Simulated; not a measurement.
`[OH][GaH][SiH2][SeH]`. Total charge 0; spin multiplicity 1.

Cartesian coordinates in Å:
```
O -2.5271 -0.3792 -0.1852
Ga -1.0227 0.3773 0.4251
Si 0.9915 -0.8443 -0.0148
Se 2.3189 0.5502 -1.2704
H -3.3138 0.1552 -0.0565
H -1.1541 1.7924 1.0990
H 0.7867 -2.0218 -0.8958
H 1.7060 -1.2913 1.2131
H 2.2145 1.6615 -0.3144
```

(1) What are the harmonic wavenumbers in cm⁻¹ at PBE0-D4/def2-TZVP (finite differences of forces, unscaled)? (An estimate is asked.)

(2) Is this a minimum?

(3) Give the ideal-gas thermochemistry at 298.15 K and 1 bar (rigid rotor, harmonic oscillator; point group C1, symmetry number 1).

(4) And at 400, 500, 600, 800 and 1000 K?

(5) Rotational constants (cm⁻¹)?

Answers

(1) The program gave: 25, 60, 120, 168, 321, 367, 396, 426, 488, 555, 615, 689, 709, 778, 837, 924, 1945, 2199, 2235, 2436, 3897.

(2) Yes, all 21 modes are real.

(3) Zero-point energy 120.8 kJ/mol; H(298) − E = 144.7 kJ/mol; entropy 394.0 J/(mol·K), of which translation 174.8, rotation 122.0, vibration 97.3; G(298) − E = 27.3 kJ/mol. Modes under 100 cm⁻¹ are hindered rotations or soft bends, so the harmonic entropy is rough.

(4) 
```tsv
T (K)	H − E (kJ/mol)	S (J/mol/K)	G − E (kJ/mol)
400	157.8	431.6	-14.8
500	172.0	463.2	-59.6
600	187.1	490.7	-107.3
800	219.4	537.1	-210.3
1000	253.8	575.4	-321.7
```

(5) 0.1914, 0.02353, 0.0226.

Wall times of runs on this molecule (9 atoms): PBE0-D4/def2-TZVP relaxation, 1.9 min; PBE0-D4/def2-TZVP vibrational analysis, 2.4 min. They ran on 4 threads of AMD EPYC 7B13. The hosts were shared, so the times are rough. The program was a development build.
